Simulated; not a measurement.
Species: the plutonium ion Pu4+. Configuration: [Hg] 5f4 6p5.5 6d0.5 (fractional occupations, a model configuration). Method: scalar-relativistic Kohn-Sham, BLYP, spin-polarised, spherical densities, point nucleus; open shells are filled with parallel spins first (spin-orbit coupling, left out, can overturn this in heavy ions); computed with a radial shooting solver on a logarithmic mesh with Libxc functionals.

Local quantities along the radius. ELF = 1/(1 + alpha^2) is the electron localisation function; alpha = (tau - tau_W)/tau_unif compares the Pauli kinetic energy density with that of the uniform gas (summed over spins); s = |grad rho|/(2 (3 pi^2)^(1/3) rho^(4/3)) is the reduced gradient; 4 pi r^2 rho is in e/bohr. tau is taken from the large components.

| r (bohr) | ELF | alpha | s | 4 pi r^2 rho |
|---|---|---|---|---|
| 0.0006232 | 1.000 | 0.01675 | 1.230 | 13.55 |
| 0.0008446 | 1.000 | 0.01885 | 1.036 | 20.20 |
| 0.001145 | 1.000 | 0.02183 | 0.8913 | 29.66 |
| 0.001539 | 0.999 | 0.02612 | 0.7890 | 42.25 |
| 0.002086 | 0.999 | 0.03299 | 0.7172 | 59.12 |
| 0.002827 | 0.998 | 0.04440 | 0.6745 | 79.70 |
| 0.003831 | 0.996 | 0.06491 | 0.6585 | 102.2 |
| 0.005192 | 0.989 | 0.1053 | 0.6683 | 122.6 |
| 0.006981 | 0.965 | 0.1901 | 0.7005 | 135.0 |
| 0.009461 | 0.866 | 0.3938 | 0.7425 | 135.4 |
| 0.01282 | 0.584 | 0.8444 | 0.7341 | 125.6 |
| 0.01738 | 0.346 | 1.375 | 0.5634 | 119.8 |
| 0.02355 | 0.423 | 1.168 | 0.3274 | 136.3 |
| 0.03166 | 0.671 | 0.7004 | 0.2922 | 170.2 |
| 0.04291 | 0.735 | 0.6005 | 0.4013 | 185.5 |
| 0.05816 | 0.494 | 1.011 | 0.4717 | 160.5 |
| 0.07882 | 0.370 | 1.306 | 0.2700 | 149.5 |
| 0.1068 | 0.652 | 0.7303 | 0.2342 | 177.4 |
| 0.1436 | 0.629 | 0.7678 | 0.4211 | 157.2 |
| 0.1946 | 0.308 | 1.500 | 0.3143 | 111.6 |
| 0.2638 | 0.629 | 0.7684 | 0.1813 | 128.7 |
| 0.3575 | 0.660 | 0.7170 | 0.4397 | 104.2 |
| 0.4845 | 0.312 | 1.486 | 0.4853 | 51.80 |
| 0.6566 | 0.591 | 0.8317 | 0.3135 | 41.31 |
| 0.8828 | 0.550 | 0.9051 | 0.5171 | 28.18 |
| 1.196 | 0.405 | 1.212 | 0.5348 | 15.20 |
| 1.622 | 0.591 | 0.8317 | 0.6713 | 8.747 |
| 2.198 | 0.457 | 1.089 | 1.312 | 3.105 |
| 2.978 | 0.082 | 3.350 | 3.006 | 0.5132 |
| 4.004 | 0.004 | 15.84 | 8.013 | 0.04186 |
| 5.427 | 0.000 | 111.0 | 29.23 | 0.001348 |

On this mesh the ELF has minima near r = 0.020, 0.068, 0.19, 0.48, 1.2 bohr, which separate the shells, and maxima near 0.037 (0.74), 0.12 (0.70), 0.31 (0.72), 0.76 (0.64), 1.6 (0.59).

Self-consistent cycle (total energy in hartree, residual of the potential): 1: -29535.35213, 3e+01; 2: -29563.29022, 1e+01; 3: -29569.56388, 1e+00; 4: -29569.10783, 9e-01; 5: -29569.19552, 2e-01; 6: -29569.21234, 5e-02; 7: -29569.21326, 4e-03; 8: -29569.21327, 1e-03; 9: -29569.21328, 1e-04; 10: -29569.21328, 5e-05; 11: -29569.21328, 6e-06; 12: -29569.21328, 2e-06; 13: -29569.21328, 4e-08; 14: -29569.21328, 8e-09.

Timing: the calculation behind this needed 0.43 s on one thread (processor not recorded).
